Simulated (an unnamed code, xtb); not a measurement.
**A geometry optimisation of CH5ClSi2+ with r2SCAN-D4/def2-SVP**

The starting geometry of this gas-phase doublet has its atoms placed at random.

```tsv
atom	x (Å)	y (Å)	z (Å)
C	-0.5663	0.0077	-0.9147
Cl	0.6040	-0.2382	1.0034
Si	0.3307	2.0187	-0.8043
Si	-2.0557	-0.6211	1.0393
H	-0.4732	1.0199	-0.0033
H	-0.2147	-0.3074	2.2976
H	1.0781	1.0767	1.7846
H	-1.2685	0.7704	1.4134
H	0.3308	0.3081	-1.0261
```

Task: One run relaxed it with r2SCAN-D4/def2-SVP. What is a likely outcome?

Result: It ends as a structure given below by its coordinates. Distances that change by over a tenth: C1–H9 (0.95 → 1.11 Å), Cl2–H7 (1.60 → 1.30 Å). Contacts that open: Cl2–H6 (1.53 → 3.13 Å), Si3–H5 (1.51 → 2.55 Å), Si3–H9 (1.72 → 2.55 Å). Contacts that close: C1–Si3 (2.20 → 1.91 Å), C1–Si4 (2.54 → 1.84 Å), C1–H5 (1.37 → 1.11 Å), Si4–H6 (2.25 → 1.48 Å).

The energy falls by 13.93 eV over 56 steps:

| step | E − E(last) (eV) |
| --- | --- |
| 1 | 13.925 |
| 7 | 3.365 |
| 13 | 0.975 |
| 19 | 0.883 |
| 25 | 0.879 |
| 32 | 0.861 |
| 38 | 0.132 |
| 44 | 0.004 |
| 50 | 0.001 |
| 56 | 0.000 |

Final geometry (Å):

```yaml
atoms:
  - { symbol: C, position_ang: [-0.1881, 0.6263, -0.8489] }
  - { symbol: Cl, position_ang: [1.4602, 0.0788, 2.2254] }
  - { symbol: Si, position_ang: [-1.9590, 0.8653, -1.5331] }
  - { symbol: Si, position_ang: [-0.7939, 0.4367, 0.8819] }
  - { symbol: H, position_ang: [0.4551, 1.5094, -1.0277] }
  - { symbol: H, position_ang: [-1.3768, -0.8606, 1.2841] }
  - { symbol: H, position_ang: [1.0401, -0.0044, 3.4514] }
  - { symbol: H, position_ang: [-1.1780, 1.6529, 1.6289] }
  - { symbol: H, position_ang: [0.3056, -0.2698, -1.2723] }
```

From the same start GFN2-xTB reaches the same bonding as this run.

From so rough a start the end depends on the optimiser's path, so another program may land elsewhere. No frequencies were run, so the end isn't proven a minimum. Open shells are spin-unrestricted. Run with the unnamed code, 5.3 min on 2 threads of Intel(R) Xeon(R) 6975P-C (Granite Rapids), with other jobs on the host.
